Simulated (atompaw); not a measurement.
**Cutoff test, samarium, PAW (atompaw)**

samarium, PAW, made with atompaw 4.2.0.5 (PBE, scalar-relativistic). Core [Kr] 4d10 4f6, reference 5s2 5p6 5d0 6s1 6p1. Waves: 5s (bound): rc 1.75 bohr; 6s (bound): rc 3.00 bohr; 5p (bound): rc 2.60 bohr; 6p (bound): rc 2.80 bohr; 5d (bound, empty): rc 3.00 bohr; 5d channel at 0.15 Ry: rc 3.00 bohr. Local part: bessel scheme, radius 2.30 bohr. Core correction: smooth core density matched at 2.15 bohr. Augmentation charge: gaussian compensation charge, radius 2.35 bohr; PAW radius 3.00 bohr; waves and projectors: custom polynom gramschmidtortho.

The pseudo-atom Hamiltonian at the reference potential is diagonalised in spherical Bessel functions j_l(qr) that vanish at 20 bohr, with q² up to the cutoff. All-electron valence levels (Ry): 5s -3.2773, 6s -0.3155, 5p -1.8034, 6p -0.1312, 5d -0.1944.

Task: How do the lowest levels (Ry) of each channel move with the cutoff, and are there ghosts?

Result:

| cutoff (Ry) | s #1 | s #2 | s #3 | p #1 | p #2 | p #3 | d #1 | d #2 | f #1 | f #2 | Σ f·Δε (mRy) |
| --- | --- | --- | --- | --- | --- | --- | --- | --- | --- | --- | --- |
| 8 | -3.2697 | -0.3153 | -0.0244 | -1.7849 | -0.1306 | 0.0229 | -0.1921 | 0.0208 | 0.0697 | 0.1759 | 126.5 |
| 10 | -3.2704 | -0.3154 | -0.0244 | -1.8008 | -0.1310 | 0.0228 | -0.1940 | 0.0206 | 0.0697 | 0.1759 | 29.5 |
| 12 | -3.2714 | -0.3155 | -0.0244 | -1.8025 | -0.1310 | 0.0228 | -0.1941 | 0.0206 | 0.0697 | 0.1758 | 17.5 |
| 15 | -3.2736 | -0.3155 | -0.0244 | -1.8027 | -0.1311 | 0.0227 | -0.1942 | 0.0206 | 0.0697 | 0.1758 | 11.5 |
| 18 | -3.2763 | -0.3155 | -0.0244 | -1.8031 | -0.1311 | 0.0227 | -0.1944 | 0.0205 | 0.0697 | 0.1758 | 3.7 |
| 21 | -3.2769 | -0.3155 | -0.0244 | -1.8033 | -0.1311 | 0.0227 | -0.1944 | 0.0205 | 0.0697 | 0.1758 | 1.1 |
| 25 | -3.2771 | -0.3155 | -0.0244 | -1.8033 | -0.1311 | 0.0227 | -0.1944 | 0.0205 | 0.0697 | 0.1758 | 0.6 |
| 30 | -3.2771 | -0.3155 | -0.0244 | -1.8034 | -0.1311 | 0.0227 | -0.1944 | 0.0205 | 0.0697 | 0.1758 | 0.4 |
| 35 | -3.2772 | -0.3155 | -0.0244 | -1.8034 | -0.1311 | 0.0227 | -0.1944 | 0.0205 | 0.0697 | 0.1758 | 0.2 |
| 400 | -3.2773 | -0.3155 | -0.0244 | -1.8034 | -0.1311 | 0.0227 | -0.1944 | 0.0205 | 0.0697 | 0.1758 | 0.0 |

Result: no extra level below or beside the all-electron valence levels (s, p, d, f tested); 10 mRy is reached at 18 Ry and 1 mRy at 25 Ry.

Run time: the atompaw run behind this took 10 s of wall time on one thread (processor not recorded).
